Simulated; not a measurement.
A set of 12 reactions (hydrogenolysis), with CCSD(T)/CBS values in kJ/mol:

```json
{"reaction": "`N[Si]1(Cl)CN1` + H₂ → `N[SiH]1CN1` + HCl", "ΔE": "85.8"}
{"reaction": "`C=C(O)[CH2][GaH2]` + H₂ → `C=C(C)O` + `[GaH3]`", "ΔE": "-11.7"}
{"reaction": "`FC[O][GaH][F]` + H₂ → `[F][GaH2]` + `OCF`", "ΔE": "51.2"}
{"reaction": "`CC(N)(N)F` + H₂ → `CC(N)N` + H–F", "ΔE": "-39.7"}
{"reaction": "`NC(=O)C[SeH]` + H₂ → `CC(N)=O` + H₂Se", "ΔE": "-62.3"}
{"reaction": "`CCCCC(=O)OCC(C)C` + H₂ → `CCCCC=O` + `CC(C)CO`", "ΔE": "28.1"}
{"reaction": "`CC(C)(C)[NH][In]([Cl])[Cl]` + H₂ → `CC(C)[NH][In]([Cl])[Cl]` + CH₄", "ΔE": "-52.8"}
{"reaction": "`[F][Al]([Cl])[O][SiH3]` + H₂ → `[F][AlH][O][SiH3]` + HCl", "ΔE": "134.7"}
{"reaction": "`NC1(N)CC1` + H₂ → `NC1CC1` + NH₃", "ΔE": "-75.3"}
{"reaction": "`FB(F)N([SiH3])[SiH3]` + H₂ → `FBN([SiH3])[SiH3]` + H–F", "ΔE": "113.2"}
{"reaction": "`N[C@@H](F)[Si@@H](F)Cl` + H₂ → `F[SiH2]Cl` + `NCF`", "ΔE": "-38.7"}
{"reaction": "`CN[SiH](Cl)Cl` + H₂ → `Cl[SiH2]Cl` + CH₃NH₂", "ΔE": "54.5"}
```

Computed with an electronic-structure code on PBE0-D4/def2-TZVP structures; ΔE is electronic, products minus reactants. CCSD(T)/CBS is the MP2 limit (def2-TZVPP, def2-QZVPP) plus CCSD(T) − MP2 in def2-TZVPP, frozen cores. This one scheme is used for every species. DFT in def2-TZVPP. B3LYP here is the variant with VWN-RPA as its local correlation; programs differ in this. def2 core potentials past Kr. For Ga, In, Se outer-core shells are correlated without core-valence functions, which leaves a few kJ/mol of doubt a bond. Scalar relativity is left out up to krypton. One conformer a species, not always the lowest. Close contacts that the SMILES don't draw, and that count in the energies: Ga···O 2.39 Å in `C=C(O)[CH2][GaH2]`; Ga···F 2.19 Å in `FC[O][GaH][F]`.

(1) Give the mean, mean absolute and largest difference (level minus CCSD(T)/CBS, kJ/mol) for: PBE-D4, r2SCAN-D4, PBE0-D4, B3LYP-D4, ωB97X-V, ωB97M-V, r2SCAN, B3LYP, MP2/def2-TZVPP, CCSD/def2-TZVPP, MP2/def2-QZVPP, HF/CBS(def2), MP2/CBS(def2), CCSD/CBS(def2). (Best estimate.)

The largest T1 diagnostic in the set is 0.014, for `[F][GaH2]` (customary mark 0.02).

CCSD(T)/CBS is a level of theory with its own doubt, and the functionals carry their triple-zeta basis error, so these figures describe this set and don't rank the functionals.

## Answers

(1) The calculation gave: 
| level | mean | mean absolute | largest |
| --- | --- | --- | --- |
| PBE-D4 | 1.3 | 5.9 | 13.4 |
| r2SCAN-D4 | 5.6 | 7.2 | 21.4 |
| PBE0-D4 | -1.8 | 4.6 | -12.9 |
| B3LYP-D4 | -0.4 | 5.0 | 12.2 |
| ωB97X-V | -0.1 | 5.6 | 16.8 |
| ωB97M-V | 0.9 | 4.9 | 14.9 |
| r2SCAN | 3.7 | 6.5 | 21.0 |
| B3LYP | -10.6 | 13.0 | -24.0 |
| MP2/def2-TZVPP | 4.8 | 4.9 | 9.0 |
| CCSD/def2-TZVPP | -5.2 | 5.8 | -9.5 |
| MP2/def2-QZVPP | 4.8 | 5.4 | 7.9 |
| HF/CBS(def2) | -19.2 | 21.0 | -46.0 |
| MP2/CBS(def2) | 5.2 | 5.9 | 9.9 |
| CCSD/CBS(def2) | -4.8 | 4.8 | -7.1 |

Wall times of runs on species here (2 to 29 atoms): PBE-D4/def2-TZVPP single point (35 runs), 0.1 to 15 s each on 2 to 5 threads, plus one NVIDIA H100 GPU for 4 of the runs; B3LYP-D4/def2-TZVPP single point (35 runs), 0.1 to 14 s each on 2 to 5 threads, plus one NVIDIA H100 GPU for 4 of the runs; B97M-V/def2-TZVPP single point (33 runs), 0.15 to 12 s each on 2 to 5 threads, plus one NVIDIA H100 GPU for 3 of the runs; CCSD(T)/def2-QZVPP single point (10 runs), 0.15 to 29 s each on 2 threads, plus one NVIDIA H100 GPU for 3 of the runs; PBE0-D4/def2-TZVP relaxation (35 runs), 0.15 s to 3.4 min each on 2 to 5 threads, plus one NVIDIA H100 GPU for 4 of the runs; PBE0-D4/def2-TZVP vibrational analysis (31 runs), 0.15 s to 3.5 min each on 2 to 4 threads, plus one NVIDIA H100 GPU for one of the runs. They ran on various AMD EPYC, Arm Neoverse and Intel Xeon processors (where recorded). Some hosts and some GPUs were shared, and the program was a development build.
